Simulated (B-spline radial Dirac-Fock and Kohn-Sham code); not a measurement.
**The At-like isoelectronic sequence (85 electrons), Z = 96 to 103**

Calculated with a B-spline atomic structure program, using ΔSCF Dirac-Fock with Breit, self-energy and vacuum polarisation, finite nucleus, configuration average. Binding energies in eV, tabulated ground configurations. The model has no electron correlation.

```
  ion               configuration      4s   4d5/2  5d5/2     6s  outermost level  NIST ionisation energy
Cm¹¹⁺  [Xe] 4f14 5d10 5f3 6s2 6p2  1885.2  1064.0  300.5  215.7       176.4 (5f)                190 ± 10
Bk¹²⁺  [Xe] 4f14 5d10 5f3 6s2 6p2  1979.3  1126.4  332.2  240.3       199.9 (6p)                       –
Cf¹³⁺  [Xe] 4f14 5d10 5f3 6s2 6p2       ?       ?      ?      ?                ?                       ?
Es¹⁴⁺  [Xe] 4f14 5d10 5f4 6s2 6p1  2169.5  1249.9  394.6  288.3       243.6 (6p)                270 ± 14
Fm¹⁵⁺      [Xe] 4f14 5d10 5f5 6s2  2265.1  1310.2  424.9  311.4       279.4 (5f)                300 ± 15
Md¹⁶⁺      [Xe] 4f14 5d10 5f5 6s2  2371.1  1379.4  461.1  340.1       310.2 (5f)                334 ± 16
No¹⁷⁺      [Xe] 4f14 5d10 5f5 6s2  2480.4  1450.4  498.5  369.8       342.2 (5f)                367 ± 19
Lr¹⁸⁺      [Xe] 4f14 5d10 5f5 6s2  2593.1  1523.2  537.1  400.7       375.4 (5f)                403 ± 20
```

Q: Fill in the row of Cf¹³⁺.

A: 4s 2076.5, 4d5/2 1190.8, 5d5/2 365.2, 6s 266.0, outermost 222.5 (6p), NIST 247 ± 12 eV.

NIST's values are for the lowest levels; a dash marks a value that is missing or belongs to another shell. Their kind here: theoretical. Where a p, d or f shell is open in either ion the computed value averages over both j values and all terms, while the table refers to the lowest levels; that difference holds spin-orbit splitting (largest in heavy or highly charged ions), term energies where several electrons share open shells, and correlation, and it can reach 10 % or more.
